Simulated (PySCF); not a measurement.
Geometries of 2 isomers of C6HF5, from PySCF, PBE0-D3(BJ)/def2-SVP geometry optimisation, gas phase. One conformer each, no zero-point energy, no frequencies.

Problem. Which is lower in electronic energy at this level?
A.
```xyz
12
angstrom
F      4.309    0.542   -0.935
C      3.521    0.509    0.126
C      2.256    0.146    0.071
C      1.023   -0.194    0.072
C     -0.212   -0.530    0.071
C     -1.492   -0.828    0.059
F     -1.964   -2.056    0.232
C     -2.603    0.172   -0.147
F     -3.334   -0.155   -1.211
F     -3.415    0.188    0.910
F     -2.117    1.392   -0.325
H      4.027    0.814    1.050
```
B.
```xyz
12
angstrom
F     -1.038    2.386   -0.774
C     -0.549    1.217   -0.391
C     -1.373    0.275    0.210
C     -0.833   -0.943    0.603
F     -1.596   -1.858    1.179
C      0.517   -1.228    0.403
F      1.027   -2.387    0.777
C      1.331   -0.270   -0.201
F      2.610   -0.523   -0.395
C      0.804    0.957   -0.603
F      1.586    1.855   -1.176
H     -2.430    0.488    0.371
```

Solution. B. That is `Fc1cc(F)c(F)c(F)c1F`, 67.1 kcal/mol below the other.

```csv
SMILES,atoms numbered as above,E (Eh),relative (kcal/mol),relative (kJ/mol),dipole (D)
Fc1cc(F)c(F)c(F)c1F,[F:1][c:2]1[cH:3][c:4]([F:5])[c:6]([F:7])[c:8]([F:9])[c:10]1[F:11],-727.13203,0.0,0.0,1.27
FC=C=C=C=C(F)C(F)(F)F,[F:1][CH:2]=[C:3]=[C:4]=[C:5]=[C:6]([F:7])[C:8]([F:9])([F:10])[F:11],-727.02505,67.1,280.9,2.48
```

As drawn, the lower has an aromatic ring, which the higher lacks; the higher has cumulated double bonds, two fluorines on one carbon and a C=C bond outside aromatic rings, which the lower lacks.

Time and hardware: of two timed runs behind this (PBE0-D3(BJ)/def2-SVP geometry optimisation; inputs of 12 atoms), the shorter took 53 s of wall time and the longer 97 s, on 1 to 2 threads of AMD EPYC 7R13 or Intel Xeon Platinum 8488C. The hosts were shared with other jobs.
